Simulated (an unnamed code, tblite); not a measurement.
Forces on [FeCp(CO)2(N2)]+ (C₇H₅FeN₂O₂⁺) at its PBE-D4/def2-SVP geometry. Total charge 1; singlet.

The xTB rows come from tblite. Single mean-field runs in def2-TZVP are fitted with def2-universal-jkfit.

GFN2-xTB (tblite), largest force 2.57 eV/Å:

```xyz
17
positions Å, forces eV/Å
Fe   -0.422    0.242   -0.297   -1.292    1.824   -0.622
C     0.259   -0.229    1.652    0.023   -0.061   -0.297
C     1.227    0.611    1.006    0.132   -0.067    0.075
C     1.680   -0.033   -0.184   -0.196   -0.087    0.084
C     0.991   -1.299   -0.282    0.040    0.078    0.155
C     0.128   -1.420    0.855    0.161   -0.023    0.089
H    -0.266   -0.015    2.592    0.513   -0.240   -0.412
H     1.536    1.608    1.348    0.016   -0.666   -0.049
H     2.423    0.359   -0.890   -0.251   -0.347    0.545
H     1.120   -2.049   -1.073    0.121    0.330    0.585
H    -0.521   -2.279    1.077    0.542    0.391    0.003
C    -2.113   -0.343   -0.184   -2.167   -0.694   -0.002
O    -3.186   -0.749   -0.101    2.299    0.833   -0.152
C    -0.427    0.241   -2.093   -0.161   -0.002   -2.269
O    -0.409    0.210   -3.242    0.000    0.037    2.470
N    -0.882    2.029   -0.148   -0.380    1.178    0.035
N    -1.138    3.114   -0.038    0.601   -2.484   -0.237
```

PBE-D4/def2-TZVP (unnamed code), largest force 1.17 eV/Å:

```
Fe -0.011 0.024 0.000
C -0.042 0.002 0.080
C 0.088 0.085 0.056
C 0.078 0.032 -0.051
C 0.052 -0.122 -0.053
C -0.013 -0.140 0.055
H 0.161 -0.065 -0.313
H -0.114 -0.317 -0.120
H -0.254 -0.123 0.221
H -0.052 0.257 0.249
H 0.196 0.290 -0.079
C -0.524 -0.173 0.000
O 0.491 0.177 -0.031
C -0.023 -0.014 -0.540
O 0.002 0.006 0.532
N -0.270 1.130 0.106
N 0.235 -1.050 -0.112
```

PBE0-D4/def2-TZVP (unnamed code), largest force 4.07 eV/Å:

```
Fe 0.356 -0.219 0.237
C 0.059 0.033 -0.302
C -0.029 -0.252 -0.092
C -0.240 0.016 0.183
C -0.122 0.041 0.262
C 0.282 0.086 -0.130
H 0.292 -0.118 -0.538
H -0.191 -0.557 -0.206
H -0.433 -0.214 0.392
H -0.084 0.434 0.444
H 0.344 0.497 -0.140
C -2.663 -0.973 0.219
O 2.488 0.925 -0.188
C 0.063 -0.051 -2.815
O -0.033 0.056 2.663
N -0.933 3.938 0.388
N 0.843 -3.641 -0.377
```

Wall-clock times with 17 atoms in the input: PBE-D4/def2-TZVP single point in the unnamed code, 2.6 s on one NVIDIA H100 GPU, with 2 threads; PBE0-D4/def2-TZVP single point in the unnamed code, 2.8 s on one NVIDIA H100 GPU, with 2 threads. They ran on 2 threads of AMD EPYC 7R13, plus one NVIDIA H100 GPU. The hosts and some GPUs were shared, so the times are rough. The unnamed code was a development build.
